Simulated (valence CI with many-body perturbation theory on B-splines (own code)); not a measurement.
At34+: fill in the table

Level of theory: relativistic CI+MBPT: five valence electrons over a frozen Dirac-Fock core [Kr] 4d10, a basis of 7 s, 7 p, 7 d, 7 f, 4 g, 2 h functions for each j, with the one-electron correlation potential Σ1, the two-electron term Σ2, the three-electron term Σ3, Breit, model QED; selected CI, second order for the rest, scaled by the run's own slope (own B-spline code, finite nucleus).

The last digits are not significant, and no measured levels were compared; by estimate large intervals hold to a few tenths of a per cent, small ones and those within an open d or f shell to about a per cent. Among the levels kept, up to 960 cm⁻¹ of a level comes from second order outside the variational space, and about a tenth of that is noise between levels of different J, which matters for small intervals. Only levels of the ground parity were solved; by the run's estimate the other parity begins above the list, which can be wrong where configurations are misplaced.

| Level | E (cm⁻¹) |
| --- | --- |
| (4f5/2^5) J=5/2 | 0.0 |
| (4f5/2^4 4f7/2) J=7/2 [a] | ? |
| (4f5/2^4 4f7/2) J=5/2 | 52707 |
| (4f5/2^4 4f7/2) J=3/2 [a] | 57197 |
| (4f5/2^4 4f7/2) J=1/2 | ? |
| (4f5/2^4 4f7/2) J=9/2 [a] | 66398 |
| (4f5/2^4 4f7/2) J=15/2 | 79409 |
| (4f5/2^4 4f7/2) J=11/2 [a] | 80343 |
| (4f5/2^4 4f7/2) J=7/2 [b] | 82620 |
| (4f5/2^4 4f7/2) J=13/2 | ? |
| (4f5/2^4 4f7/2) J=9/2 [b] | 100470 |
| (4f5/2^3 4f7/2^2) J=5/2 [a] | 110070 |
| (4f5/2^4 4f7/2) J=11/2 [b] | 116030 |
| (4f5/2^3 4f7/2^2) J=9/2 [a] | ? |
| (4f5/2^3 4f7/2^2) J=15/2 [a] | ? |
| (4f5/2^3 4f7/2^2) J=5/2 [b] | 121760 |
| (4f5/2^3 4f7/2^2) J=3/2 [a] | 122720 |
| (4f5/2^3 4f7/2^2) J=11/2 [a] | ? |
| (4f5/2^3 4f7/2^2) J=13/2 [a] | 125640 |
| (4f5/2^3 4f7/2^2) J=1/2 [a] | 135020 |

Levels are named by their leading jj configuration (3d3/2^4 stands for four electrons in 3d with j = 3/2), which in mixed levels can hold well under half, so a name can repeat and another be missing. Letters in brackets count levels of one name in rising energy.

Question: The levels stand in rising order. What does the calculation give for the missing energies?

Answer: (4f5/2^4 4f7/2) J=7/2 [a] 40721; (4f5/2^4 4f7/2) J=1/2 63807; (4f5/2^4 4f7/2) J=13/2 87246; (4f5/2^3 4f7/2^2) J=9/2 [a] 119870; (4f5/2^3 4f7/2^2) J=15/2 [a] 120600; (4f5/2^3 4f7/2^2) J=11/2 [a] 125570.

Run time: the run behind this took 6.6 min of wall time on one thread of Intel Xeon at 2.3 GHz. The host was shared with other jobs.
